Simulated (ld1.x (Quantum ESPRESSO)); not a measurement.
## Configuration tests for samarium (Sm) (TM semilocal)

samarium, norm-conserving Troullier–Martins (semilocal form), made with ld1.x (Quantum ESPRESSO) 7.5 (PBE, scalar-relativistic). Core [Kr] 4d10 5s2, reference 4f6 5p6 5d0 6s2 6p0. Waves: 5p (bound): rc 2.20 bohr; 5d (bound, empty): rc 2.75 bohr; 4f (bound): rc 1.30 bohr; 6s (bound): rc 4.00 bohr. Local part: the s channel. Core correction: Bessel-smoothed model core, default radius (core density twice the valence density).

Energies are relative to the spin-unpolarised reference configuration 4f6 5p6 5d0 6s2 6p0; without spin polarisation the order of configurations can differ from experiment. Not all tests gave a result: 1 of 7 tests not solved or not reliable. Left out of the table: 4f6 5p6 5d0 6s0 6p1 (solver errors, printed error -1055 eV).

| valence configuration | charge | ΔE all-electron (eV) | error AE − PS (meV) |
| --- | --- | --- | --- |
| 4f6 5p6 5d0 6s1 6p0 | +1 | 5.946 | -1.4 |
| 4f6 5p6 5d0 6s0 6p0 | +2 | 17.036 | -26 |
| 4f5 5p6 5d0 6s0 6p0 | +3 | 40.878 | +86 |
| 4f5 5p6 5d1 6s1 6p0 | +1 | 9.405 | -54 |
| 4f4 5p6 5d0 6s0 6p0 | +4 | 82.861 | -110 |
| 4f6 5p6 5d1 6s1 6p0 | 0 | 2.007 | -7.0 |

These tests converged, but a pseudo level misses the all-electron one widely, so the file describes the atom poorly there or has found another state: 4f6 5p6 5d0 6s0 6p0: empty 6p by 6.9 eV; 4f5 5p6 5d1 6s1 6p0: empty 6p by 3.7 eV.

Time and hardware: the calculation behind this took 3.2 s (wall time) on one thread (processor not recorded).
